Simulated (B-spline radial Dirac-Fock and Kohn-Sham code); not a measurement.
ΔSCF core binding energies without Breit or QED terms, calculated with a radial finite-basis atomic code.

A sound run for atomic hassium in the configuration [Rn] 5f14 6d6 7s2 (predicted ground configuration): The ground state converged in 11 iterations, with total energy -42837.59218 Ha, virial ratio 1.72912 and highest orbital energy -8.71 eV. ΔSCF binding energies: K (1s) 174355.0 eV, L3 (2p3/2) 25095.8 eV, M5 (3d5/2) 5598.0 eV.

A second run, with one unsound setting: The ground state converged in 11 iterations, with total energy -42837.57343 Ha, virial ratio 1.72912 and highest orbital energy -8.71 eV. ΔSCF binding energies: K (1s) 174355.2 eV, L3 (2p3/2) 25095.8 eV, M5 (3d5/2) 5598.0 eV.

```
iter   energy (Ha)        error
   1   -42831.27934404  7.51e+00
   2   -42836.22554633  4.71e-01
   3   -42837.54233377  1.46e-01
   4   -42837.56973009  6.24e-02
   5   -42837.57312936  1.11e-02
   6   -42837.57341753  1.68e-03
   7   -42837.57343081  2.27e-04
   8   -42837.57343124  5.74e-05
   9   -42837.57343131  2.66e-05
  11   -42837.57343132  3.49e-07
```

**Question.** Which fault fits the second run best?
A. too few quadrature points
B. functional not served
C. damping too heavy
D. overfilled shell

**Answer.** A. The input had points = 3: points is too small to integrate the splines.
